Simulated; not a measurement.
Reactions of C2H6BNSe, SMILES `CBNC=[Se]`.

Calculated with an electronic-structure code (gas phase, PBE0-D4/def2-TZVP geometries, no zero-point term in ΔE). CBS: MP2 limit from def2 TZ/QZ plus the TZ coupled-cluster correction, frozen cores. This one scheme is used for every species. DFT in def2-TZVPP. For Ge, Se outer-core shells are correlated without core-valence functions, which leaves a few kJ/mol of doubt a bond. Scalar relativity is left out up to krypton. One conformer a species, not always the lowest.

| reaction | PBE0-D4 (kJ/mol) | B2PLYP (kJ/mol) | r2SCAN-D4 (kJ/mol) | PBE-D4 (kJ/mol) | CCSD(T)/CBS(def2) (kJ/mol) |
| --- | --- | --- | --- | --- | --- |
| `CBNC=[Se]` + CH₃NH₂ → `CNC=[Se]` + `CBN` | -53 | -51 | -55 | -54 | -48 |
| `CBNC=[Se]` + `[SH][GeH3]` → `CB[S][GeH3]` + `NC=[Se]` | 17 | 24 | 16 | 15 | 25 |
| `CBNC=[Se]` + `[SiH3]N[SiH3]` → `CBN([SiH3])[SiH3]` + `NC=[Se]` | -3 | 4 | -2 | -4 | 2 |
| `CBNC=[Se]` + `CC=O` → `CBC(C)=O` + `NC=[Se]` | 113 | 118 | 108 | 105 | 121 |
| `CBNC=[Se]` + `C[SiH2]N` → `CBN[SiH2]C` + `NC=[Se]` | -23 | -18 | -23 | -23 | -17 |
| `CBNC=[Se]` + `O=CO` → `CBOC=O` + `NC=[Se]` | 10 | 5 | 6 | 12 | 9 |

Largest T1 diagnostic: 0.017, for `CBNC=[Se]`.

Wall-clock times of runs on species here: PBE0-D4/def2-TZVP vibrational analysis (12 runs), 21 s to 7.5 min each. They ran on 2 to 4 threads of various AMD EPYC, Arm Neoverse and Intel Xeon processors (where recorded), plus one NVIDIA H100 GPU for one of the runs. Some shared hosts and GPUs; development build.
